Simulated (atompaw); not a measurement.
## LDA (PW92) PAW (atompaw) dataset for americium, scalar-relativistic all-electron reference.

The input file (atompaw 4.2.0.5):

```
Am 95
LDA-PW scalarrelativistic loggrid 2001 logderivrange -6 5 276
7 7 6 5 0 0
7 0 1.5
7 1 0.5
6 2 0
5 3 7
0 0 0
c
c
c
c
c
v
v
c
c
c
c
v
v
c
c
c
v
c
v
3
2.40 1.90 1.60 2.15
n
n
y
3.15
n
y
1.05
n
custom rrkj vanderbiltortho besselshape
4 0 troulliermartins
1.85
2.40
2.40
2.40
2.40
2.40
2.40
1.30
PWSCFOUT
UPFDX 0.0125d0 UPFXMIN -7.d0 UPFZMESH 95.d0
END
```

Command:

```bash
atompaw < Am.input > Am.log
```

Output (summary file):

```
[... start of the log left out ...]
         rc =    2.4061812557896549
        irc =         1497
   rc_shape =    1.9128751106996951
    rc_vloc =    1.6076810369413277
    rc_core =    2.1528674834799109
   Vloc: Norm-conserving Troullier-Martins with l= 4;e=   0.0000E+00
   Projector type: RRKJ pseudization + Vanderbilt ortho.
   Bessel compensation charge shape zeroed at   1.9129E+00

 Number of basis functions     8
 No.   n  nodes  l      Energy         Cp coeff         Occ
  1    6    5    0   -0.3816230E+01 -0.5193141E+01  0.2000000E+01
  2    7    6    0   -0.3385298E+00 -0.1637510E+02  0.1500000E+01
  3    6    4    1   -0.1754722E+01 -0.9761070E+01  0.6000000E+01
  4    7    5    1   -0.1042017E+00 -0.7422802E+02  0.5000000E+00
  5    6    3    2   -0.1452058E+00  0.6187412E+02  0.0000000E+00
  6  999    4    2    0.3150000E+01  0.6548554E+00  0.0000000E+00
  7    5    1    3   -0.2581581E+00 -0.1280009E+01  0.7000000E+01
  8  999    2    3    0.1050000E+01 -0.6177774E+01  0.0000000E+00

 Eigenvalues of overlap operator (in the basis of projectors):
    1       -9.06229720E-02
    2        1.41281327E-02
    3        5.46642789E-02
    4        8.70764505E-01
    5        5.76480981E+01
    6        8.88299673E+02
    7        1.20363522E+03
    8        2.15348138E+04

The overlap operator has at least one negative eigenvalue!
It might be not positive definite...
Program is stopping.
This probably means that your projectors are too similar
or that your PAW basis is incomplete.
Advice: try to change your input parameters (f.i. : reference energies).
```

The run stopped because the overlap operator built from these waves and projectors is not positive definite.

The run took about 19 s on one core of a shared server CPU.
